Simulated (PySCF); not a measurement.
PySCF input file for aminosilylcyclopropane (C3H9NSi), SMILES C1CC1[SiH2]N, M06-2X/def2-TZVP. The structure is a stationary point at B3LYP-D3(BJ)/def2-SVP. The values are those of a single conformer.

```python
import numpy as np
from pyscf import gto, scf, dft, lo
from pyscf.data import radii
from pyscf.prop.polarizability import rks as pol

mol = gto.M(
    atom='''
    N     2.29749456    0.31044856    0.16643982
    Si    0.84285828   -0.26515662   -0.58925903
    C    -0.76646074    0.51457081   -0.03203981
    C    -1.48430748   -0.00883586    1.20008489
    C    -2.06423943   -0.26426880   -0.15796384
    H     2.74024371    1.15402409   -0.18452216
    H     2.40967791    0.24314868    1.17383894
    H     0.69731102   -1.72558649   -0.29979358
    H     1.02955763   -0.03916206   -2.05319635
    H    -0.85723269    1.59556821   -0.19605748
    H    -1.04422588   -0.85499584    1.73908345
    H    -1.98318289    0.71686412    1.84903603
    H    -2.96350403    0.28512103   -0.45078377
    H    -2.02107665   -1.28472609   -0.55354467
    ''',
    basis='def2-TZVP',
    charge=0,
    spin=0,
    max_memory=1600,
    verbose=4,
)
mf = dft.RKS(mol, xc='m06-2x').density_fit(auxbasis='def2-universal-jkfit')
mf.grids.level = 4
mf.conv_tol = 1e-10
mf.max_cycle = 100
mf.kernel()
mf.analyze()

# [left out here: the lines that compute and print the populations, bond orders and multipoles]
```

It prints:

```
[...]
MO #167 energy= 3.17231356105226   occ= 0
MO #168 energy= 3.22370364300496   occ= 0
MO #169 energy= 3.28870193290452   occ= 0
MO #170 energy= 3.30318365996744   occ= 0
MO #171 energy= 3.32381222564477   occ= 0
MO #172 energy= 3.39618054421781   occ= 0
MO #173 energy= 3.44559488068885   occ= 0
MO #174 energy= 3.53522653867997   occ= 0
MO #175 energy= 3.54526222571346   occ= 0
MO #176 energy= 3.6259692611155    occ= 0
MO #177 energy= 3.65337818270648   occ= 0
MO #178 energy= 3.75217116003838   occ= 0
MO #179 energy= 3.79859590785627   occ= 0
MO #180 energy= 3.83350290265182   occ= 0
MO #181 energy= 3.90712042486241   occ= 0
MO #182 energy= 3.95562996479523   occ= 0
MO #183 energy= 3.99405799514818   occ= 0
MO #184 energy= 4.0527345680409    occ= 0
MO #185 energy= 4.08276177837093   occ= 0
MO #186 energy= 4.110282888818     occ= 0
MO #187 energy= 4.11685606738822   occ= 0
MO #188 energy= 4.13971917670991   occ= 0
MO #189 energy= 4.16297708948546   occ= 0
MO #190 energy= 4.18622452028031   occ= 0
MO #191 energy= 4.29035994179243   occ= 0
MO #192 energy= 4.32109360650238   occ= 0
MO #193 energy= 4.35646293297355   occ= 0
MO #194 energy= 4.38390248317558   occ= 0
MO #195 energy= 4.42591969945045   occ= 0
MO #196 energy= 4.46873824761025   occ= 0
MO #197 energy= 4.51066808552373   occ= 0
MO #198 energy= 4.70356968039766   occ= 0
MO #199 energy= 4.72150471386606   occ= 0
MO #200 energy= 4.73811170672674   occ= 0
MO #201 energy= 4.74638965860258   occ= 0
MO #202 energy= 4.83142572744447   occ= 0
MO #203 energy= 4.87532407051053   occ= 0
MO #204 energy= 4.98808346293708   occ= 0
MO #205 energy= 5.03715372421836   occ= 0
MO #206 energy= 5.2966336648632    occ= 0
MO #207 energy= 5.63904752165258   occ= 0
MO #208 energy= 6.34541616230133   occ= 0
MO #209 energy= 6.48844090826988   occ= 0
MO #210 energy= 6.81312205422373   occ= 0
MO #211 energy= 11.5849034737121   occ= 0
MO #212 energy= 22.4527179802085   occ= 0
MO #213 energy= 22.4911780240029   occ= 0
MO #214 energy= 22.5046680362756   occ= 0
MO #215 energy= 31.8604506082623   occ= 0
 ** Mulliken pop on meta-lowdin orthogonal AOs  **
 ** Mulliken pop  **
pop of  0 N 1s            1.99997
pop of  0 N 2s            1.33354
pop of  0 N 3s            0.00177
pop of  0 N 4s            0.00187
pop of  0 N 5s            0.00011
pop of  0 N 2px           1.55711
pop of  0 N 2py           1.50678
pop of  0 N 2pz           1.30260
pop of  0 N 3px           0.01609
pop of  0 N 3py           0.01362
pop of  0 N 3pz           0.00319
pop of  0 N 4px           0.00120
pop of  0 N 4py           0.00076
pop of  0 N 4pz           0.00069
pop of  0 N 3dxy          0.00188
pop of  0 N 3dyz          0.00052
pop of  0 N 3dz^2         0.00160
pop of  0 N 3dxz          0.00085
pop of  0 N 3dx2-y2       0.00152
pop of  0 N 4dxy          0.00029
pop of  0 N 4dyz          0.00004
pop of  0 N 4dz^2         0.00011
pop of  0 N 4dxz          0.00026
pop of  0 N 4dx2-y2       0.00007
pop of  0 N 4f-3          0.00028
pop of  0 N 4f-2          0.00030
pop of  0 N 4f-1          0.00007
pop of  0 N 4f+0          0.00069
pop of  0 N 4f+1          0.00011
pop of  0 N 4f+2          0.00012
pop of  0 N 4f+3          0.00042
pop of  1 Si 1s           1.99999
pop of  1 Si 2s           1.99969
pop of  1 Si 3s           0.99333
pop of  1 Si 4s           0.00309
pop of  1 Si 5s           0.00025
pop of  1 Si 2px          1.99993
pop of  1 Si 2py          1.99993
pop of  1 Si 2pz          1.99993
pop of  1 Si 3px          0.60431
pop of  1 Si 3py          0.77311
pop of  1 Si 3pz          0.75765
pop of  1 Si 4px          0.00929
pop of  1 Si 4py          0.00815
pop of  1 Si 4pz          0.00731
pop of  1 Si 5px          0.00143
pop of  1 Si 5py          0.00065
pop of  1 Si 5pz          0.00069
pop of  1 Si 6px          0.00011
pop of  1 Si 6py          0.00004
pop of  1 Si 6pz          0.00004
pop of  1 Si 3dxy         0.00738
pop of  1 Si 3dyz         0.00683
pop of  1 Si 3dz^2        0.01103
pop of  1 Si 3dxz         0.00584
pop of  1 Si 3dx2-y2      0.01386
pop of  1 Si 4dxy         0.00108
pop of  1 Si 4dyz         0.00033
pop of  1 Si 4dz^2        0.00278
pop of  1 Si 4dxz         0.00121
pop of  1 Si 4dx2-y2      0.00277
pop of  1 Si 4f-3         0.00085
pop of  1 Si 4f-2         0.00017
pop of  1 Si 4f-1         0.00022
pop of  1 Si 4f+0         0.00073
pop of  1 Si 4f+1         0.00040
pop of  1 Si 4f+2         0.00030
pop of  1 Si 4f+3         0.00079
pop of  2 C 1s            1.99995
pop of  2 C 2s            1.04236
pop of  2 C 3s            0.00196
pop of  2 C 4s            0.00273
pop of  2 C 5s            0.00032
pop of  2 C 2px           1.10662
pop of  2 C 2py           1.10516
pop of  2 C 2pz           1.10497
pop of  2 C 3px           0.00211
pop of  2 C 3py           0.00206
pop of  2 C 3pz           0.00279
pop of  2 C 4px           0.00181
pop of  2 C 4py           0.00042
pop of  2 C 4pz           0.00033
pop of  2 C 3dxy          0.00221
pop of  2 C 3dyz          0.00088
pop of  2 C 3dz^2         0.00124
pop of  2 C 3dxz          0.00160
pop of  2 C 3dx2-y2       0.00047
pop of  2 C 4dxy          0.00030
pop of  2 C 4dyz          0.00011
pop of  2 C 4dz^2         0.00028
pop of  2 C 4dxz          0.00039
pop of  2 C 4dx2-y2       0.00050
pop of  2 C 4f-3          0.00094
pop of  2 C 4f-2          0.00036
pop of  2 C 4f-1          0.00019
pop of  2 C 4f+0          0.00045
pop of  2 C 4f+1          0.00015
pop of  2 C 4f+2          0.00030
pop of  2 C 4f+3          0.00008
pop of  3 C 1s            1.99995
pop of  3 C 2s            0.98818
pop of  3 C 3s            0.00227
pop of  3 C 4s            0.00080
pop of  3 C 5s            0.00008
pop of  3 C 2px           1.12245
pop of  3 C 2py           1.12883
pop of  3 C 2pz           0.96473
pop of  3 C 3px           0.00235
pop of  3 C 3py           0.00217
pop of  3 C 3pz           0.00423
pop of  3 C 4px           0.00060
pop of  3 C 4py           0.00032
pop of  3 C 4pz           0.00021
pop of  3 C 3dxy          0.00139
pop of  3 C 3dyz          0.00062
pop of  3 C 3dz^2         0.00361
pop of  3 C 3dxz          0.00081
pop of  3 C 3dx2-y2       0.00061
pop of  3 C 4dxy          0.00014
pop of  3 C 4dyz          0.00047
pop of  3 C 4dz^2         0.00012
pop of  3 C 4dxz          0.00032
pop of  3 C 4dx2-y2       0.00006
pop of  3 C 4f-3          0.00006
pop of  3 C 4f-2          0.00067
pop of  3 C 4f-1          0.00020
pop of  3 C 4f+0          0.00061
pop of  3 C 4f+1          0.00010
pop of  3 C 4f+2          0.00020
pop of  3 C 4f+3          0.00018
pop of  4 C 1s            1.99995
pop of  4 C 2s            0.98729
pop of  4 C 3s            0.00226
pop of  4 C 4s            0.00082
pop of  4 C 5s            0.00008
pop of  4 C 2px           1.03451
pop of  4 C 2py           1.10497
pop of  4 C 2pz           1.07370
pop of  4 C 3px           0.00312
pop of  4 C 3py           0.00257
pop of  4 C 3pz           0.00293
pop of  4 C 4px           0.00032
pop of  4 C 4py           0.00032
pop of  4 C 4pz           0.00040
pop of  4 C 3dxy          0.00202
pop of  4 C 3dyz          0.00082
pop of  4 C 3dz^2         0.00118
pop of  4 C 3dxz          0.00206
pop of  4 C 3dx2-y2       0.00098
pop of  4 C 4dxy          0.00029
pop of  4 C 4dyz          0.00017
pop of  4 C 4dz^2         0.00022
pop of  4 C 4dxz          0.00010
pop of  4 C 4dx2-y2       0.00031
pop of  4 C 4f-3          0.00069
pop of  4 C 4f-2          0.00035
pop of  4 C 4f-1          0.00005
pop of  4 C 4f+0          0.00040
pop of  4 C 4f+1          0.00013
pop of  4 C 4f+2          0.00040
pop of  4 C 4f+3          0.00002
pop of  5 H 1s            0.75493
pop of  5 H 2s            0.00498
pop of  5 H 3s            0.00357
pop of  5 H 2px           0.00114
pop of  5 H 2py           0.00105
pop of  5 H 2pz           0.00030
pop of  6 H 1s            0.75762
pop of  6 H 2s            0.00494
pop of  6 H 3s            0.00356
pop of  6 H 2px           0.00094
pop of  6 H 2py           0.00078
pop of  6 H 2pz           0.00068
pop of  7 H 1s            1.12124
pop of  7 H 2s            0.00242
pop of  7 H 3s            0.00098
pop of  7 H 2px           0.00010
pop of  7 H 2py           0.00404
pop of  7 H 2pz           0.00033
pop of  8 H 1s            1.11213
pop of  8 H 2s            0.00282
pop of  8 H 3s            0.00068
pop of  8 H 2px           0.00014
pop of  8 H 2py           0.00022
pop of  8 H 2pz           0.00404
pop of  9 H 1s            0.87496
pop of  9 H 2s            0.00405
pop of  9 H 3s            0.00236
pop of  9 H 2px           0.00016
pop of  9 H 2py           0.00059
pop of  9 H 2pz           0.00015
pop of  10 H 1s           0.88092
pop of  10 H 2s           0.00409
pop of  10 H 3s           0.00242
pop of  10 H 2px          0.00020
pop of  10 H 2py          0.00046
pop of  10 H 2pz          0.00032
pop of  11 H 1s           0.87317
pop of  11 H 2s           0.00436
pop of  11 H 3s           0.00249
pop of  11 H 2px          0.00025
pop of  11 H 2py          0.00035
pop of  11 H 2pz          0.00036
pop of  12 H 1s           0.87235
pop of  12 H 2s           0.00440
pop of  12 H 3s           0.00249
pop of  12 H 2px          0.00052
pop of  12 H 2py          0.00025
pop of  12 H 2pz          0.00019
pop of  13 H 1s           0.87817
pop of  13 H 2s           0.00413
pop of  13 H 3s           0.00245
pop of  13 H 2px          0.00014
pop of  13 H 2py          0.00062
pop of  13 H 2pz          0.00022
 [note: PySCF takes these on meta-Lowdin orbitals]
 ** Mulliken atomic charges  **
charge of    0N =     -0.74844
charge of    1Si =      0.78451
charge of    2C =     -0.38405
charge of    3C =     -0.22733
charge of    4C =     -0.22343
charge of    5H =      0.23402
charge of    6H =      0.23147
charge of    7H =     -0.12911
charge of    8H =     -0.12005
charge of    9H =      0.11774
charge of   10H =      0.11158
charge of   11H =      0.11903
charge of   12H =      0.11979
charge of   13H =      0.11427
Dipole moment(X, Y, Z, Debye): -0.21399,  1.24507,  0.88444
Mulliken charges [-0.6988  0.3988 -0.2866 -0.2653 -0.2596  0.2507  0.2501 -0.0404 -0.0326
  0.134   0.1379  0.1357  0.1362  0.1399] spin [0. 0. 0. 0. 0. 0. 0. 0. 0. 0. 0. 0. 0. 0.]
lowdin charges [-0.2915  0.2077 -0.3475 -0.246  -0.242   0.1575  0.1566 -0.03   -0.0338
  0.1455  0.1304  0.1305  0.131   0.1317] spin [0. 0. 0. 0. 0. 0. 0. 0. 0. 0. 0. 0. 0. 0.]
meta_lowdin charges [-0.7484  0.7845 -0.384  -0.2273 -0.2234  0.234   0.2315 -0.1291 -0.12
  0.1177  0.1116  0.119   0.1198  0.1143] spin [0. 0. 0. 0. 0. 0. 0. 0. 0. 0. 0. 0. 0. 0.]
IAO charges [-0.8705  0.9574 -0.4698 -0.2828 -0.2792  0.2664  0.2637 -0.1606 -0.1502
  0.1469  0.1397  0.1479  0.1487  0.1425] spin [0. 0. 0. 0. 0. 0. 0. 0. 0. 0. 0. 0. 0. 0.]
bond order N1-Si2: Mayer 1.107, Wiberg (Lowdin) 1.520
bond order Si2-C3: Mayer 0.949, Wiberg (Lowdin) 1.094
bond order Si2-C4: Mayer 0.030, Wiberg (Lowdin) 0.154
bond order C3-C4: Mayer 0.911, Wiberg (Lowdin) 1.235
bond order Si2-C5: Mayer 0.030, Wiberg (Lowdin) 0.154
bond order C3-C5: Mayer 0.896, Wiberg (Lowdin) 1.232
bond order C4-C5: Mayer 0.923, Wiberg (Lowdin) 1.296
bond order N1-H6: Mayer 0.912, Wiberg (Lowdin) 0.959
bond order N1-H7: Mayer 0.912, Wiberg (Lowdin) 0.960
bond order Si2-H8: Mayer 0.958, Wiberg (Lowdin) 0.908
bond order Si2-H9: Mayer 0.980, Wiberg (Lowdin) 0.918
bond order C3-H10: Mayer 0.946, Wiberg (Lowdin) 0.824
bond order C4-H11: Mayer 0.966, Wiberg (Lowdin) 0.873
bond order C4-H12: Mayer 0.969, Wiberg (Lowdin) 0.876
bond order C5-H13: Mayer 0.969, Wiberg (Lowdin) 0.875
bond order C5-H14: Mayer 0.967, Wiberg (Lowdin) 0.872
dipole / D [-0.214   1.2451  0.8844] traceless quadrupole (Buckingham) / D A [[-0.9424  3.671   2.9615]
 [ 3.671   1.0589 -0.5654]
 [ 2.9615 -0.5654 -0.1165]]
ESP charges [-1.057   0.5655 -0.3238 -0.3099 -0.3792  0.3989  0.4073 -0.0672 -0.0952
  0.1851  0.1707  0.1584  0.1883  0.1581]
Isotropic polarizability 66.9673399065
Polarizability anisotropy 14.9040935717
 [note: both in bohr^3; this anisotropy is taken from the diagonal elements only, so it depends on the axes. The off-diagonal elements (xy 2.15, xz -3.00, yz 0.42) make the full anisotropy larger]
```

The run converged.
